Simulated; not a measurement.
Ionisation ladder of aluminium, from Al III to Al XIII. Each ion is in the ground configuration listed by NIST, and IE = E(next ion) - E(this ion), with E = 0 for the bare nucleus. All-electron calculation, Dirac Kohn-Sham, PBE, spin-unpolarised, spherical densities, point nucleus; open shells are shared between the two j in proportion to 2j + 1. Program: a radial shooting solver on a logarithmic mesh with Libxc functionals.

| species | configuration | E (hartree) | IE, Delta-SCF (eV) | -e(HOMO) (eV) | HOMO | <r> HOMO (bohr) | IE, NIST (eV) | kind | error (eV) |
|---|---|---|---|---|---|---|---|---|---|
| Al III | [Ne] 3s1 | -241.76667 | 28.442 | 23.747 | 3s1/2 | 2.20 | 28.448 | exp. | -0.006 |
| Al IV | [Ne] | -240.72144 | 121.14 | 103.98 | 2p3/2 | 0.598 | 119.99 | exp. | +1.1 |
| Al V | [He] 2s2 2p5 | -236.26965 | 157.19 | 138.50 | 2p3/2 | 0.567 | 153.83 | semi-emp. | +3.4 |
| Al VI | [He] 2s2 2p4 | -230.49299 | 196.16 | 176.02 | 2p3/2 | 0.539 | 190.49 | semi-emp. | +5.7 |
| Al VII | [He] 2s2 2p3 | -223.28421 | 237.88 | 216.38 | 2p3/2 | 0.515 | 241.8 | semi-emp. | -3.9 |
| Al VIII | [He] 2s2 2p2 | -214.54221 | 282.16 | 259.40 | 2p3/2 | 0.494 | 284.6 | semi-emp. | -2.5 |
| Al IX | [He] 2s2 2p1 | -204.17300 | 328.74 | 304.86 | 2p3/2 | 0.475 | 330.21 | semi-emp. | -1.5 |
| Al X | [He] 2s2 | -192.09190 | 399.40 | 378.53 | 2s1/2 | 0.521 | 398.7 | semi-emp. | +0.7 |
| Al XI | [He] 2s1 | -177.41436 | 440.25 | 420.15 | 2s1/2 | 0.510 | 442.01 | theory | -1.8 |
| Al XII | [He] | -161.23550 | 2103.1 | 2007.6 | 1s1/2 | 0.119 | 2086.0 | theory | +17.1 |
| Al XIII | 1s1 | -83.94907 | 2284.4 | 2197.9 | 1s1/2 | 0.116 | 2304.1 | theory | -19.8 |

Reference values: NIST Atomic Spectra Database (exp. = measured, semi-emp. = semi-empirical, theory = theoretical value adopted there). The ionisation energy per charge of the ion left behind rises most, in proportion, at Al XII ([He]), from 40.023 to 175.26 eV. Against the entries that are not theoretical the mean signed error is +0.4 % and the largest +3.0 %. Spin polarisation and multiplet splitting are left out, so open shells lie too high by an amount that depends on their filling.

Beside tabulated values, note that spin-unpolarised runs miss the spin-polarisation part of the exchange energy of open shells.

Time and hardware: 11 timed runs behind this took 0.03 to 5.5 s of wall time each (median 0.06 s), on one thread (processor not recorded).
